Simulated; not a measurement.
The numbers below are computed, except where a source is named.
Mc, 115 electrons, occupied as [Rn] 5f14 6d10 7s2 7p3 (a chosen configuration; the ground configuration is not known).

Level of theory: scalar-relativistic Kohn-Sham, OLYP, spin-polarised, spherical densities, finite nucleus; open shells are filled with parallel spins first (spin-orbit coupling, left out, can overturn this in heavy ions); Fermi nuclear charge, rms radius 6.1 fm (estimated from 0.836 A^(1/3) + 0.57 fm) (a radial shooting solver on a logarithmic mesh with Libxc functionals).

Energy parts (hartree):
part                        energy
total                  -50440.7325
kinetic                 68442.5879
electron-nucleus      -135919.2006
Hartree                 17769.2635
exchange-correlation     -733.3834

Orbitals (lengths in bohr, moments of r in powers of bohr):
\begin{tabular}{lrrr}
orbital & occ. & eigenvalue (hartree) & <r> \\ \hline
1s up & 1 & -7600.626 & 0.009301 \\
1s down & 1 & -7600.625 & 0.009301 \\
2s up & 1 & -1569.342 & 0.03910 \\
2s down & 1 & -1569.341 & 0.03910 \\
2p up & 3 & -1155.102 & 0.04012 \\
2p down & 3 & -1155.101 & 0.04012 \\
3s up & 1 & -423.7093 & 0.1025 \\
3s down & 1 & -423.7089 & 0.1025 \\
3p up & 3 & -313.6315 & 0.1131 \\
3p down & 3 & -313.6310 & 0.1131 \\
3d up & 5 & -250.6124 & 0.1048 \\
3d down & 5 & -250.6120 & 0.1048 \\
4s up & 1 & -122.8918 & 0.2185 \\
4s down & 1 & -122.8912 & 0.2185 \\
4p up & 3 & -87.31140 & 0.2478 \\
4p down & 3 & -87.31077 & 0.2478 \\
4d up & 5 & -63.36585 & 0.2561 \\
4d down & 5 & -63.36521 & 0.2561 \\
4f up & 7 & -41.63874 & 0.2423 \\
4f down & 7 & -41.63812 & 0.2423 \\
5s up & 1 & -32.90492 & 0.4289 \\
5s down & 1 & -32.90379 & 0.4289 \\
5p up & 3 & -20.96388 & 0.5001 \\
5p down & 3 & -20.96280 & 0.5001 \\
5d up & 5 & -12.14187 & 0.5618 \\
5d down & 5 & -12.14044 & 0.5618 \\
6s up & 1 & -6.49652 & 0.8606 \\
6s down & 1 & -6.49369 & 0.8608 \\
5f up & 7 & -4.13177 & 0.6547 \\
5f down & 7 & -4.12989 & 0.6547 \\
6p up & 3 & -3.15729 & 1.076 \\
6p down & 3 & -3.15674 & 1.075 \\
6d up & 5 & -0.79658 & 1.473 \\
6d down & 5 & -0.78691 & 1.453 \\
7s up & 1 & -0.68427 & 2.066 \\
7s down & 1 & -0.64202 & 2.032 \\
7p up & 3 & -0.16697 & 3.212 \\
7p down & 0 & -0.11734 & 3.493 \\
\end{tabular}

The highest occupied level is 7p up at -4.543 eV. Summed over all electrons, <r^2> = 93.99 bohr^2, which gives a Langevin (diamagnetic) susceptibility term of -74.4 x 10^-6 cm^3/mol. Spin moment in Bohr magnetons: 3. The density falls to 0.001 e/bohr^3 at r = 4.85 bohr.

Run on one thread of a shared host, so times are rough (Intel(R) Xeon(R) Platinum 8375C CPU @ 2.90GHz): 0.46 s of CPU time, 0.46 s wall, 15 iterations on 2440 mesh points.
